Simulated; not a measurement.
A nudged elastic band was laid between two geometries of FH + GaH5N2 (10 atoms, charge 0, multiplicity 1).

The calculation used RKS CAM-B3LYP-D4/def2-SVP.

| Quantity | Value |
| --- | --- |
| movable images | 7 |
| climbing image | yes |
| spring | 5.0 eV/Å² |
| optimiser | quadratic models (default) |
| start path | through a guess of the saddle point |
| force threshold | 0.05 eV/Å |
| iteration limit | 60 |
| end points | relaxed |

Initial state:

```xyz
10
Properties=species:S:1:pos:R:3
Ga 0.008 -0.121 -0.101
H 0.019 -0.503 1.424
N 1.564 -0.082 -1.023
H 2.471 -0.114 -0.576
H 1.639 0.200 -1.993
N -1.564 -0.029 -0.990
H -2.459 -0.012 -0.518
H -1.650 0.264 -1.955
F 0.048 2.025 1.319
H 0.063 1.282 1.886
```

Final state:

```xyz
10
Properties=species:S:1:pos:R:3
Ga 0.022 0.636 -0.646
H 0.015 0.039 2.779
N 1.622 0.018 -1.170
H 1.768 -0.734 -1.829
H 2.488 0.414 -0.828
N -1.614 0.106 -1.157
H -1.805 -0.696 -1.743
H -2.454 0.506 -0.758
F 0.064 1.968 0.500
H 0.032 0.655 2.325
```

**Question.** Which bonds break or form, and what moves?

**Answer.** Bonds broken: Ga1–H2, F9–H10. Bonds formed: Ga1–F9, H2–H10. FH + GaH5N2 becomes FGaH4N2 + H2.

**Question.** Give the energies along the band, and the barrier.

**Answer.** The forces met the threshold. The highest image is number 3 of 0 to 8, 45.7 kJ/mol above the first end and 108.5 kJ/mol above the last; the last end lies 62.8 kJ/mol below the first. The profile has 3 maxima (images 1, 3, 5) with wells between them (images 2, 4): this band takes more than one step, which may be the mechanism or a detour left from its start path. A vibrational analysis at the climbing image gives one clearly imaginary mode, 953i cm⁻¹: a first-order saddle point. The orbitals stay closed-shell, which can raise the energy where a bond breaks towards radicals; this wasn't checked here.

| image | path coordinate (Å) | energy (kJ/mol) | Ga1–H2 (Å) | F9–H10 (Å) | Ga1–F9 (Å) |
| --- | --- | --- | --- | --- | --- |
| 0 | 0.00 | 0.0 | 1.57 | 0.93 | 2.57 |
| 1 | 1.87 | 15.0 | 1.59 | 0.94 | 2.40 |
| 2 | 3.74 | 2.7 | 1.56 | 0.93 | 2.51 |
| 3 | 5.61 | 45.7 | 1.78 | 1.17 | 2.00 |
| 4 | 6.54 | -50.2 | 2.44 | 2.01 | 1.77 |
| 5 | 7.46 | -48.2 | 3.01 | 2.27 | 1.76 |
| 6 | 8.39 | -48.2 | 3.01 | 2.36 | 1.76 |
| 7 | 9.31 | -60.3 | 3.01 | 2.37 | 1.76 |
| 8 | 10.23 | -62.8 | 3.48 | 2.25 | 1.76 |

**Question.** What is the geometry of the highest image?

**Answer.** 
```xyz
10
Properties=species:S:1:pos:R:3
Ga 0.018 0.271 -0.187
H -0.024 -0.055 1.567
N 1.605 0.179 -1.050
H 1.832 -0.625 -1.624
H 2.439 0.569 -0.626
N -1.586 -0.193 -0.878
H -2.423 -0.166 -0.308
H -1.802 -0.013 -1.852
F 0.066 1.957 0.893
H 0.013 0.987 1.537
```

Time of the run: 5.5 min on 4 threads of Arm Neoverse V1, with other jobs on the host, peak memory 0.29 GiB.
